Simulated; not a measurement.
Consider the redistribution: `C[O][Zn][NH2]` + `[BH2][GaH][CH3]` → `[BH2][Zn][NH2]` + `C[O][GaH][CH3]`.

Isolated molecules relaxed with PBE0-D4/def2-TZVP; ΔE leaves out vibrations. CBS: MP2 limit from def2 TZ/QZ plus the TZ coupled-cluster correction, frozen cores. DFT in def2-TZVPP. B3LYP here is the variant with VWN-RPA as its local correlation; programs differ in this. HSE06 is defined as in plane-wave codes. For Ga outer-core shells are correlated without core-valence functions, which leaves a few kJ/mol of doubt a bond. Scalar relativity is left out up to krypton. One conformer a species, not always the lowest.

```
             level  ΔE (kcal/mol)  difference from CCSD(T)/CBS
       LDA (SPW92)          -11.8                         -2.2
            PBE-D4          -10.8                         -1.2
           BLYP-D4          -11.6                         -2.0
         r2SCAN-D4          -11.0                         -1.4
            B97M-V          -10.6                         -1.0
           PBE0-D4          -10.2                         -0.6
          B3LYP-D4          -11.1                         -1.5
        r2SCANh-D4          -10.8                         -1.2
        r2SCAN0-D4          -10.6                         -1.0
          BHLYP-D4          -10.7                         -1.1
      CAM-B3LYP-D4          -11.2                         -1.6
           ωB97X-V          -10.6                         -1.0
           ωB97M-V          -11.4                         -1.8
            B2PLYP          -10.7                         -1.1
          PBE-QIDH          -10.1                         -0.5
               PBE          -10.4                         -0.8
            revPBE           -9.8                         -0.2
              BLYP          -10.8                         -1.2
            r2SCAN          -10.9                         -1.3
           r2SCANh          -10.7                         -1.1
           r2SCAN0          -10.5                         -0.9
             HSE06           -9.8                         -0.2
             BHLYP          -10.3                         -0.7
         CAM-B3LYP          -10.8                         -1.2
           LC-ωPBE           -9.9                         -0.3
RPA@PBE/def2-TZVPP           -9.6                          0.0
       HF/def2-SVP           -9.7                         -0.1
      MP2/def2-SVP          -11.9                         -2.3
     CCSD/def2-SVP          -11.2                         -1.6
     HF/def2-TZVPP           -9.3                          0.3
    MP2/def2-TZVPP          -10.9                         -1.3
SCS-MP2/def2-TZVPP          -10.5                         -0.9
   CCSD/def2-TZVPP           -9.9                         -0.3
CCSD(T)/def2-TZVPP          -10.3                         -0.7
     HF/def2-QZVPP           -8.8                          0.8
    MP2/def2-QZVPP          -10.3                         -0.7
SCS-MP2/def2-QZVPP          -10.0                         -0.4
      HF/CBS(def2)           -8.7                          0.9
     MP2/CBS(def2)          -10.1                         -0.5
    CCSD/CBS(def2)           -9.1                          0.5
       CCSD(T)/CBS           -9.6                            0
```

Largest T1 diagnostic among the species: 0.016.

Leaving LDA and LC-ωPBE aside and taking each functional with its dispersion term where it has one, the values spread over 1.5 kcal/mol, from BLYP-D4 to PBE-QIDH. LDA lies −1.4 kcal/mol from PBE without D4. In def2-TZVPP, CCSD(T) changes the Hartree–Fock value by −1.0 kcal/mol (the triples alone add −0.4 kcal/mol) and MP2 changes it by −1.6 kcal/mol. At CCSD(T), def2-SVP lies −2.3 kcal/mol from the extrapolated value and def2-TZVPP −0.8 kcal/mol.

CCSD(T)/CBS has its own doubt, a few kJ/mol and more with outer-core shells, so smaller differences from it don't rank the levels.

Wall times of runs on species here (7 to 11 atoms): BLYP-D4/def2-TZVPP single point (4 runs), 0.65 to 2.6 s each on 2 to 4 threads; BHLYP-D4/def2-TZVPP single point (4 runs), 0.9 to 3.3 s each on 2 to 4 threads; r2SCAN-D4/def2-TZVPP single point (4 runs), 1.2 to 5.5 s each on 2 to 4 threads; wB97X-V/def2-TZVPP single point (4 runs), 2.1 to 8.5 s each on 2 to 4 threads; CCSD(T)/def2-QZVPP single point, 20 s on one NVIDIA H100 GPU, with 2 threads; CCSD(T)/def2-TZVPP single point (2 runs), 3.6 s to 6.3 min each on 2 to 4 threads, plus one NVIDIA H100 GPU for one of the runs. They ran on various AMD EPYC and Arm Neoverse processors (where recorded). Some hosts and some GPUs were shared, and the program was a development build.
